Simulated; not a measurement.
Results of a calculation; reference values are marked as such.
Coulomb parameter of the 4f shell of the holmium ion Ho+ in the model configuration [Xe] 4f11 6s1, as a second difference U = [E(n + 0.25) + E(n - 0.25) - 2 E(n)] / (0.25)^2 with all orbitals relaxed. "Bare": the charge of the atom changes with n. "Screened": the 6s shell takes up the change at fixed total charge, which measures U(4f,4f) + U(6s,6s) - 2 U(4f,6s). Code: a radial shooting solver on a logarithmic mesh with Libxc functionals. Model: scalar-relativistic Kohn-Sham, PBEsol, spin-unpolarised, spherical densities, finite nucleus; Fermi nuclear charge, rms radius 5.2022 fm. Estimate both.

Answer. U(bare) = 14.635 eV, U(screened by 6s) = 5.833 eV, against the Slater integral F0(4f,4f) = 30.491 eV with frozen orbitals.

Cost: 5 timed runs behind this took 0.11 to 0.13 s of wall time each (median 0.12 s), on one thread (processor not recorded).
